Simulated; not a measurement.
At3+, 82 electrons, occupied as [Xe] 4f14 5d8 6s2 6p4 (not the ground configuration). Calculated with a radial shooting solver on a logarithmic mesh with Libxc functionals: scalar-relativistic Kohn-Sham, SCAN, spin-polarised, spherical densities, finite nucleus; open shells are filled with parallel spins first (spin-orbit coupling, left out, can overturn this in heavy ions); meta-GGA in the generalised Kohn-Sham scheme; Fermi nuclear charge, rms radius 5.5391 fm.

Local quantities along the radius. ELF = 1/(1 + alpha^2) is the electron localisation function; alpha = (tau - tau_W)/tau_unif compares the Pauli kinetic energy density with that of the uniform gas (summed over spins); 4 pi r^2 rho is in e/bohr; s = |grad rho|/(2 (3 pi^2)^(1/3) rho^(4/3)) is the reduced gradient; -r V(r) is the screened charge that the Kohn-Sham potential of spin up presents (atomic units). tau is taken from the large components.

r (bohr)	ELF	alpha	4 pi r^2 rho	s	-r V(r)
0.001676	0.999	0.02750	29.56	0.7350	84.11
0.001935	0.999	0.02991	35.44	0.7012	83.96
0.002253	0.999	0.03313	42.59	0.6724	83.78
0.002623	0.999	0.03728	50.72	0.6503	83.57
0.003029	0.998	0.04237	59.27	0.6351	83.34
0.003526	0.998	0.04945	69.05	0.6251	83.06
0.004072	0.997	0.05845	78.78	0.6211	82.76
0.004741	0.995	0.07146	89.15	0.6228	82.39
0.005475	0.992	0.08872	98.56	0.6299	82.00
0.006374	0.987	0.1149	107.4	0.6431	81.52
0.007361	0.978	0.1514	114.0	0.6609	81.01
0.00857	0.958	0.2095	118.6	0.6840	80.41
0.009977	0.918	0.2997	120.1	0.7091	79.73
0.01152	0.843	0.4308	118.7	0.7294	79.03
0.01341	0.711	0.6368	114.8	0.7368	78.14
0.01549	0.552	0.9016	110.3	0.7143	76.40
0.01803	0.407	1.207	106.7	0.6461	76.18
0.02083	0.340	1.395	106.5	0.5365	74.75
0.02425	0.351	1.359	111.8	0.4067	73.32
0.028	0.436	1.138	122.3	0.3158	71.63
0.0326	0.571	0.8661	137.5	0.2801	70.45
0.03795	0.688	0.6735	152.7	0.2993	68.42
0.04383	0.740	0.5923	161.8	0.3489	66.47
0.05102	0.724	0.6167	161.7	0.4146	64.27
0.05892	0.631	0.7647	152.2	0.4668	61.72
0.0686	0.468	1.067	137.9	0.4702	59.07
0.07922	0.359	1.336	128.6	0.3898	56.59
0.09223	0.377	1.287	130.2	0.2625	53.52
0.1065	0.509	0.9815	141.4	0.2048	50.49
0.124	0.662	0.7148	153.0	0.2424	47.61
0.1444	0.713	0.6351	150.7	0.3396	44.22
0.1667	0.634	0.7590	131.8	0.4424	40.68
0.1941	0.418	1.180	105.3	0.4775	37.62
0.2241	0.292	1.556	90.17	0.3464	33.81
0.2609	0.388	1.255	92.27	0.1737	30.21
0.3013	0.597	0.8208	102.6	0.1672	27.35
0.3508	0.712	0.6357	104.9	0.2715	23.97
0.4051	0.694	0.6646	90.98	0.4020	21.02
0.4717	0.548	0.9076	66.52	0.5299	17.70
0.5491	0.368	1.311	45.59	0.5556	15.66
0.6341	0.338	1.400	34.79	0.4521	13.54
0.7382	0.480	1.040	29.88	0.3742	11.48
0.8526	0.629	0.7687	26.17	0.4248	10.23
0.9925	0.615	0.7906	20.52	0.5533	8.607
1.146	0.472	1.057	14.72	0.6565	7.302
1.334	0.365	1.320	10.15	0.6803	6.520
1.541	0.375	1.290	7.513	0.6432	5.499
1.794	0.528	0.9456	5.746	0.6497	6.942
2.089	0.676	0.6921	4.212	0.8054	4.693
2.412	0.720	0.6237	2.760	1.099	4.428
2.808	0.651	0.7327	1.457	1.633	4.288
3.243	0.450	1.105	0.6367	2.533	3.752
3.775	0.183	2.116	0.2028	4.319	2.598
4.36	0.040	4.886	0.05151	7.761	3.065
5.076	0.005	14.69	0.008653	15.94	3.124
5.862	0.000	52.83	0.001115	35.27	3.071

On this mesh the ELF has minima near r = 0.021, 0.079, 0.22, 0.63, 1.3 bohr, which separate the shells, and maxima near 0.044 (0.74), 0.14 (0.71), 0.35 (0.71), 0.85 (0.63), 2.4 (0.72).

Self-consistent cycle (total energy in hartree, residual of the potential): 1: -22832.87204, 2e+01; 2: -22852.58485, 9e+00; 3: -22858.14108, 1e+00; 4: -22858.33716, 4e-01; 5: -22858.38494, 7e-02; 6: -22858.39774, 1e-02; 7: -22858.40111, 7e-03; 8: -22858.40092, 4e-03; 9: -22858.40101, 2e-03; 10: -22858.40101, 7e-04; 11: -22858.40102, 3e-04; 12: -22858.40101, 2e-04; 13: -22858.40101, 1e-04; 14: -22858.40101, 4e-05; 15: -22858.40101, 2e-05; 16: -22858.40101, 6e-06.

Time and hardware: the calculation behind this needed 0.45 s of wall time on one thread (processor not recorded).
